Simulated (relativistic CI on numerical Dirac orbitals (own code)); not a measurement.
## Fm XCVII: computed level list

Calculated at this level of theory: Dirac-Coulomb-Breit CI, separate exchange-only KLI orbitals for each configuration, QED by a radiative potential, unscaled Slater integrals (own radial code, finite nucleus).

CI space (outside the closed core 1s2): 2s2, 2s 2p, 2p2, 2p 3s, 2p 3p, 2s 3s, 2s 3p, 2s 3d, 2s 4s, 2s 4p, 2s 4d, 2s 4f, 2s 5s, 2s 5p, 3s2, 2s 5d, 2s 5f, 2s 5g, 3s 3p, 3p2. Levels of other configurations are missing.

| No. | Configuration | Term | J | E (eV) | % | Next component (%) | Lifetime (s) | jj configuration (%) |
| --- | --- | --- | --- | --- | --- | --- | --- | --- |
| 1 | 2s2 | 1S | 0 | 0.0 | 99 | 1 2p2 3P |  | closed (99) |
| 2 | 2s 2p | 3P° | 0 | 302.6 | 100 |  |  | 2s 2p1/2 (100) |
| 3 | 2s 2p | 3P° | 1 | 343.9 | 68 | 32 1P° | 8.84e-11 | 2s 2p1/2 (100) |
| 4 | 2p2 | 3P | 0 | 825.1 | 66 | 32 1S | 6.39e-12 | 2p1/2^2 (99) |
| 5 | 2s 2p | 3P° | 2 | 6571.5 | 100 |  | 9.59e-13 | 2s 2p3/2 (100) |
| 6 | 2s 2p | 1P° | 1 | 6711.2 | 68 | 32 3P° | 3.20e-15 | 2s 2p3/2 (100) |
| 7 | 2p2 | 3P | 1 | 7019.2 | 100 |  | 4.23e-15 | 2p1/2 2p3/2 (100) |
| 8 | 2p2 | 1D | 2 | 7033.1 | 66 | 34 3P | 4.40e-15 | 2p1/2 2p3/2 (100) |
| 9 | 2p2 | 3P | 2 | 13320.1 | 66 | 34 1D | 2.17e-15 | 2p3/2^2 (100) |
| 10 | 2p2 | 1S | 0 | 13424.6 | 67 | 33 3P | 2.05e-15 | 2p3/2^2 (100) |
| 11 | 2s 3s | 3S | 1 | 23035.8 | 100 |  | 6.26e-16 | 2s 3s (100) |
| 12 | 2s 3s | 1S | 0 | 23098.0 | 99 |  | 7.46e-16 | 2s 3s (99) |
| 13 | 2s 3p | 3P° | 1 | 23165.5 | 66 | 33 1P° | 4.71e-16 | 2s 3p1/2 (99) |
| 14 | 2s 3p | 3P° | 0 | 23170.5 | 100 |  | 4.96e-14 | 2s 3p1/2 (100) |
| 15 | 2p 3s | 3P° | 0 | 23396.3 | 100 |  | 8.10e-16 | 2p1/2 3s (100) |
| 16 | 2p 3s | 3P° | 1 | 23399.4 | 66 | 33 1P° | 6.93e-16 | 2p1/2 3s (99) |
| 17 | 2p 3p | 3D | 1 | 23467.6 | 74 | 22 1P | 3.03e-16 | 2p1/2 3p1/2 (100) |
| 18 | 2p 3p | 3P | 0 | 23568.7 | 67 | 33 1S | 2.97e-16 | 2p1/2 3p1/2 (99) |
| 19 | 2s 3p | 3P° | 2 | 25031.4 | 100 |  | 1.62e-14 | 2s 3p3/2 (100) |
| 20 | 2s 3p | 1P° | 1 | 25042.6 | 67 | 33 3P° | 5.51e-16 | 2s 3p3/2 (100) |
| 21 | 2s 3d | 3D | 1 | 25075.8 | 100 |  | 1.45e-16 | 2s 3d3/2 (100) |
| 22 | 2s 3d | 3D | 2 | 25079.5 | 63 | 37 1D | 1.38e-16 | 2s 3d3/2 (100) |
| 23 | 2p 3p | 3D | 2 | 25370.4 | 50 | 32 1D | 8.25e-16 | 2p1/2 3p3/2 (99) |
| 24 | 2p 3p | 3P | 1 | 25373.4 | 49 | 30 3S | 7.61e-16 | 2p1/2 3p3/2 (100) |
| 25 | 2s 3d | 3D | 3 | 25508.2 | 100 |  | 1.74e-16 | 2s 3d5/2 (100) |
| 26 | 2s 3d | 1D | 2 | 25532.8 | 62 | 37 3D | 1.73e-16 | 2s 3d5/2 (99) |
| 27 | 2p 3s | 3P° | 2 | 29729.7 | 100 |  | 8.59e-16 | 2p3/2 3s (100) |
| 28 | 2p 3s | 1P° | 1 | 29744.5 | 67 | 33 3P° | 5.03e-16 | 2p3/2 3s (100) |
| 29 | 2p 3p | 3D | 2 | 29840.3 | 49 | 33 1D | 2.92e-16 | 2p3/2 3p1/2 (100) |
| 30 | 2p 3p | 3P | 1 | 29841.3 | 50 | 29 3S | 2.91e-16 | 2p3/2 3p1/2 (100) |
| 31 | 2s 4s | 3S | 1 | 30774.4 | 100 |  | 1.01e-15 | 2s 4s (100) |
| 32 | 2s 4s | 1S | 0 | 30795.5 | 100 |  | 1.07e-15 | 2s 4s (100) |
| 33 | 2s 4p | 3P° | 1 | 30824.4 | 67 | 33 1P° | 7.33e-16 | 2s 4p1/2 (100) |
| 34 | 2s 4p | 3P° | 0 | 30825.8 | 100 |  | 1.93e-15 | 2s 4p1/2 (100) |
| 35 | 2s 4p | 3P° | 2 | 31597.8 | 100 |  | 5.14e-15 | 2s 4p3/2 (100) |
| 36 | 2s 4p | 1P° | 1 | 31601.6 | 67 | 33 3P° | 8.87e-16 | 2s 4p3/2 (100) |
| 37 | 2s 4d | 3D | 1 | 31615.1 | 100 |  | 3.23e-16 | 2s 4d3/2 (100) |
| 38 | 2s 4d | 3D | 2 | 31616.6 | 62 | 37 1D | 3.19e-16 | 2s 4d3/2 (100) |
| 39 | 2p 3p | 3D | 3 | 31683.4 | 100 |  | 6.32e-16 | 2p3/2 3p3/2 (100) |
| 40 | 2p 3p | 1P | 1 | 31685.7 | 55 | 37 3S | 6.30e-16 | 2p3/2 3p3/2 (100) |
| 41 | 2p 3p | 3P | 2 | 31732.6 | 66 | 34 1D | 5.98e-16 | 2p3/2 3p3/2 (100) |
| 42 | 2p 3p | 1S | 0 | 31778.4 | 67 | 33 3P | 5.96e-16 | 2p3/2 3p3/2 (100) |
| 43 | 2s 4d | 3D | 3 | 31800.1 | 100 |  | 3.99e-16 | 2s 4d5/2 (100) |
| 44 | 2s 4d | 1D | 2 | 31808.8 | 63 | 37 3D | 4.04e-16 | 2s 4d5/2 (100) |
| 45 | 2s 4f | 3F° | 3 | 31810.2 | 58 | 42 1F° | 7.40e-16 | 2s 4f5/2 (100) |
| 46 | 2s 4f | 3F° | 2 | 31811.6 | 100 |  | 7.39e-16 | 2s 4f5/2 (100) |
| 47 | 2s 4f | 3F° | 4 | 31897.1 | 100 |  | 7.87e-16 | 2s 4f7/2 (100) |
| 48 | 2s 4f | 1F° | 3 | 31899.3 | 58 | 42 3F° | 7.90e-16 | 2s 4f7/2 (100) |
| 49 | 2s 5s | 3S | 1 | 34222.2 | 100 |  | 1.68e-15 | 2s 5s (100) |
| 50 | 2s 5s | 1S | 0 | 34232.5 | 100 |  | 1.69e-15 | 2s 5s (100) |
| 51 | 2s 5p | 3P° | 1 | 34246.5 | 67 | 33 1P° | 1.22e-15 | 2s 5p1/2 (100) |
| 52 | 2s 5p | 3P° | 0 | 34247.2 | 100 |  | 2.48e-15 | 2s 5p1/2 (100) |
| 53 | 2s 5p | 3P° | 2 | 34636.3 | 100 |  | 5.99e-15 | 2s 5p3/2 (100) |
| 54 | 2s 5p | 1P° | 1 | 34637.9 | 67 | 33 3P° | 1.48e-15 | 2s 5p3/2 (100) |
| 55 | 2s 5d | 3D | 1 | 34644.8 | 100 |  | 6.17e-16 | 2s 5d3/2 (100) |
| 56 | 2s 5d | 3D | 2 | 34645.6 | 62 | 38 1D | 6.15e-16 | 2s 5d3/2 (100) |
| 57 | 2s 5d | 3D | 3 | 34739.8 | 100 |  | 7.64e-16 | 2s 5d5/2 (100) |
| 58 | 2s 5d | 1D | 2 | 34743.9 | 62 | 38 3D | 7.54e-16 | 2s 5d5/2 (100) |
| 59 | 2s 5f | 3F° | 3 | 34744.8 | 58 | 42 1F° | 1.40e-15 | 2s 5f5/2 (100) |
| 60 | 2s 5f | 3F° | 2 | 34745.4 | 100 |  | 1.40e-15 | 2s 5f5/2 (100) |
| 61 | 2s 5f | 3F° | 4 | 34789.5 | 100 |  | 1.49e-15 | 2s 5f7/2 (100) |
| 62 | 2s 5g | 3G | 4 | 34790.2 | 56 | 44 1G | 2.52e-15 | 2s 5g7/2 (100) |
| 63 | 2s 5f | 1F° | 3 | 34790.8 | 58 | 42 3F° | 1.50e-15 | 2s 5f7/2 (100) |
| 64 | 2s 5g | 3G | 3 | 34790.8 | 100 |  | 2.52e-15 | 2s 5g7/2 (100) |
| 65 | 2s 5g | 3G | 5 | 34816.6 | 100 |  | 2.59e-15 | 2s 5g9/2 (100) |
| 66 | 2s 5g | 1G | 4 | 34817.1 | 56 | 44 3G | 2.59e-15 | 2s 5g9/2 (100) |

Energies count from the lowest computed level; ° marks odd parity; lifetimes are radiative, by E1, M1, E2, M2 decay to levels of this space only; some are left blank where a channel outside the calculation adds to the decay or the decay crosses a small, uncertain gap. Filled j subshells are mostly left out of the jj labels.

The mean weight of the leading LS term, summed over parents, in these 66 levels is 80 %, and that of the leading jj configuration (from the same eigenvectors) 100 %, so jj coupling describes them better and the LS labels are nominal.

At this charge energies of transitions that change n are usually good to better than 1 %, and those within a shell (Δn = 0) to a few per cent.

LS names give the leading component of a level, which can be under half, so a name can repeat, a term be missing and a line seem to break the LS rules.

The run behind this took 3.7 s on one thread (processor not recorded).
